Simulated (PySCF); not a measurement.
A PySCF script (with the pyscf-properties extension) for the NMR shieldings of `B(/C(C#C)=C(\C)C=C)BC`, C$_{8}$H$_{12}$B$_{2}$, on a GFN2-xTB geometry:

```python
import basis_set_exchange as bse
import numpy as np
from pyscf import gto, dft
from pyscf.prop import nmr

atoms = """
C     0.428899    1.793758   -2.012576
C     0.180903    1.115758   -1.050411
C    -0.036184    0.340508    0.113230
B     1.274364    0.028408    0.908667
B     2.541303   -0.708751    0.192576
C     3.609221    0.074990   -0.670779
C    -1.287334   -0.079501    0.439836
C    -1.503668   -0.955028    1.637208
C    -2.432745    0.260615   -0.379646
C    -3.680212   -0.166725   -0.192939
H     0.617032    2.375743   -2.864972
H     1.298100    0.384978    2.031236
H     2.709217   -1.874005    0.252738
H     3.573896    1.157249   -0.573447
H     3.410292   -0.159211   -1.717515
H     4.628803   -0.253621   -0.476386
H    -0.601288   -1.010399    2.240763
H    -2.320094   -0.569993    2.246967
H    -1.764846   -1.966715    1.324778
H    -2.220985    0.923533   -1.209408
H    -3.956408   -0.833581    0.605657
H    -4.478678    0.141377   -0.846428
"""
names = dict.fromkeys(["C", "B", "H"], "pcSseg-1")
basis = {el: gto.basis.parse(bse.get_basis(n, elements=[el], fmt="nwchem")) for el, n in names.items()}
mol = gto.M(atom=atoms, basis=basis, charge=0, verbose=0)
mf = dft.RKS(mol, xc="PBE0")
mf.grids.level = 2
mf.grids.alignment = dft.numint.BLKSIZE   # the property module wants whole blocks of grid points
mf.conv_tol = 1e-9
mf.kernel()

calc = nmr.RKS(mf)   # GIAO
C = mf.mo_coeff
Co = C[:, mf.mo_occ > 0]
resp = mf.gen_response(singlet=True, hermi=2)
def vind(x):   # induced exchange potential for any number of trial vectors
    d = np.einsum("pi,xij,qj->xpq", C, 2 * x.reshape(-1, C.shape[1], Co.shape[1]), Co, optimize=True)
    return np.einsum("xpq,pi,qj->xij", resp(d - d.transpose(0, 2, 1)), C, Co, optimize=True).ravel()
mo1, _ = nmr.rhf.solve_mo1(calc, with_cphf=vind)
sigma = calc.kernel(mo1)
for i, s in enumerate(sigma):   # ppm
    print("%2d %-2s %9.2f" % (i, mol.atom_pure_symbol(i), np.trace(s) / 3))
```

Question: What does it print?

Answer: 
```
 0 C      88.48
 1 C     102.52
 2 C      54.45
 3 B       6.92
 4 B      -2.74
 5 C     169.33
 6 C      30.44
 7 C     166.49
 8 C      41.94
 9 C      64.15
10 H      28.36
11 H      22.22
12 H      22.26
13 H      29.80
14 H      30.86
15 H      30.28
16 H      30.04
17 H      29.59
18 H      29.83
19 H      23.95
20 H      26.07
21 H      26.08
```

These numbers come from an equivalent density-fitted implementation of the same equations, which agrees with the script to about 0.01 ppm for H and up to a few tenths of a ppm for heavy atoms, so last digits may differ.

Size and cost of the density-fitted run: 230 basis functions, 2.6 min wall time on 1 thread of an Intel Xeon, shared host; peak memory 1.1 GiB.
